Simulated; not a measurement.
Program: an electronic-structure code.

input.yaml

```yaml
crystal:
  periodic: [false, false, false]
  atoms:
    - { symbol: Si, position_ang: [0.050827, 0.602783, 0.145448] }
    - { symbol: C, position_ang: [1.03812, -0.969169, 0.436765] }
    - { symbol: O, position_ang: [-0.433672, 0.736482, -1.44853] }
    - { symbol: C, position_ang: [-1.342017, -0.116154, -2.099233] }
    - { symbol: H, position_ang: [0.885738, 1.804044, 0.40877] }
    - { symbol: H, position_ang: [-1.152234, 0.618849, 1.040415] }
    - { symbol: H, position_ang: [1.320647, 0.929739, 3.499953] }
    - { symbol: H, position_ang: [0.684913, 1.335461, 3.397136] }
    - { symbol: H, position_ang: [1.397842, -1.016078, 1.478218] }
    - { symbol: H, position_ang: [1.915808, -1.007775, -0.229494] }
    - { symbol: H, position_ang: [0.428713, -1.869321, 0.253202] }
    - { symbol: H, position_ang: [-0.949819, -1.146635, -2.20127] }
    - { symbol: H, position_ang: [-1.532255, 0.272765, -3.112442] }
    - { symbol: H, position_ang: [-2.312811, -0.174789, -1.569239] }
basis:
  gaussian: { orbitals: def2-SVP }
hamiltonian:
  xc: b3lyp
  dispersion: d4
neb:
  order_check: false
  images: 6
  f_tol: 0.05
  max_iterations: 8
  climbing: false
  final_atoms:
    - { symbol: Si, position_ang: [-0.49668549, 1.75359373, 0.21636366] }
    - { symbol: C, position_ang: [1.73409217, -1.40990888, 1.06170965] }
    - { symbol: O, position_ang: [-0.31245649, 0.60093912, -0.97633349] }
    - { symbol: C, position_ang: [-1.34830856, -0.22417536, -1.45774236] }
    - { symbol: H, position_ang: [0.84643662, 2.34396147, 0.44264569] }
    - { symbol: H, position_ang: [-1.45356972, 2.81673368, -0.22039779] }
    - { symbol: H, position_ang: [1.50629237, -0.86134532, 1.98775491] }
    - { symbol: H, position_ang: [-1.02127516, 1.14379736, 1.47718919] }
    - { symbol: H, position_ang: [1.30295375, -2.41986831, 1.12455178] }
    - { symbol: H, position_ang: [2.8250322, -1.48623577, 0.94341041] }
    - { symbol: H, position_ang: [1.30351133, -0.87616882, 0.20288492] }
    - { symbol: H, position_ang: [-0.93602085, -0.89400729, -2.22949762] }
    - { symbol: H, position_ang: [-2.16615216, 0.3649128, -1.9165802] }
    - { symbol: H, position_ang: [-1.78405, -0.85202641, -0.65625976] }
  initial_path: idpp
  optimiser: cg
```

Command:

```bash
$ dft run input.yaml --threads 2 --pin off --max-ram 3072MiB --backend cpu --events-out ev --progress --plain --runs-dir out
```

What happens when this is run?

The input was rejected before any iteration.

```
Error: YAML parse error: error: line 45 column 14: unknown variant `cg`, expected one of quadratic_models, fire, lbfgs
  --> <input>:45:14
   |
43 |     - { symbol: H, position_ang: [-1.78405, -0.85202641, -0.65625976] }
44 |   initial_path: idpp
45 |   optimiser: cg
   |              ^ unknown variant `cg`, expected one of quadratic_models, fire, lbfgs
```

Run time: the B3LYP-D4/def2-SVP path search behind this (14 atoms in its input) lasted 0.02 s of wall time on 2 threads of Arm Neoverse V1. The host was shared, and the program was a development build.
